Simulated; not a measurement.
Fr2+, configuration [Hg] 6p4 6f1 (not the ground configuration).

All-electron calculation, scalar-relativistic Kohn-Sham, LDA (Slater exchange, Perdew-Wang correlation), spin-polarised, spherical densities, finite nucleus; open shells are filled with parallel spins first (spin-orbit coupling, left out, can overturn this in heavy ions); Fermi nuclear charge, rms radius 5.6951 fm. Program: a radial shooting solver on a logarithmic mesh with Libxc functionals.

Energy parts (hartree):
total: -24234.0775
kinetic: 27867.9148
electron-nucleus: -60788.8624
Hartree: 9101.4532
exchange-correlation: -414.5832

Orbitals (lengths in bohr, moments of r in powers of bohr; <r^-3> diverges for s and p1/2; r(max) is where P^2 peaks; r(90%) holds 90 % of the orbital's charge):
orbital  occ.  eigenvalue (hartree)    r(max)      <r^2>  <r^-3>  r(90%)
1s up       1             -3721.077  0.008963  0.0003060       -  0.0273
1s down     1             -3721.075  0.008963  0.0003060       -  0.0273
2s up       1             -681.5654   0.05257   0.004605       -  0.0970
2s down     1             -681.5641   0.05257   0.004605       -  0.0970
2p up       3             -576.8110   0.04427   0.004007   37560  0.0935
2p down     3             -576.8092   0.04427   0.004007   37560  0.0935
3s up       1             -168.7649    0.1484    0.02953       -   0.236
3s down     1             -168.7632    0.1484    0.02953       -   0.236
3p up       3             -139.2274    0.1498    0.03105    8911   0.245
3p down     3             -139.2256    0.1498    0.03105    8911   0.245
3d up       5             -111.2569    0.1221    0.02576    1039   0.230
3d down     5             -111.2552    0.1221    0.02576    1039   0.230
4s up       1             -41.44630    0.3318     0.1386       -   0.502
4s down     1             -41.44380    0.3318     0.1386       -   0.502
4p up       3             -31.77094    0.3521     0.1600    2271   0.543
4p down     3             -31.76828    0.3521     0.1600    2271   0.543
4d up       5             -21.26115    0.3562     0.1766   237.9   0.581
4d down     5             -21.25825    0.3562     0.1766   237.9   0.581
4f up       7              -9.84402    0.3138     0.1863   51.13   0.622
4f down     7              -9.84089    0.3138     0.1863   51.14   0.622
5s up       1              -9.00007    0.7033     0.6280       -    1.06
5s down     1              -8.99317    0.7033     0.6277       -    1.06
5p up       3              -6.12879    0.7819     0.8063   489.2    1.21
5p down     3              -6.12078    0.7819     0.8049   489.7    1.21
5d up       5              -2.96999    0.9071      1.215   38.63    1.52
5d down     5              -2.95593    0.9064      1.206   38.89    1.51
6s up       1              -1.86733     1.562      3.264       -    2.43
6s down     1              -1.82146     1.555      3.247       -    2.43
6p up       3              -1.21620     1.870      4.827   74.58    2.97
6p down     1              -1.16624     1.865      4.867   74.59    2.99
6f up       1              -0.21653     6.377      50.20  0.2867    9.56
6f down     0              -0.19614     6.553      54.38  0.2873    10.0

The highest occupied level is 6f up at -5.892 eV. The electron density at the nucleus is 4.44e+06 e/bohr^3 (large components only). The density falls to 0.001 e/bohr^3 at r = 3.87 bohr.

The run behind this took 0.33 s of wall time on one thread (processor not recorded).
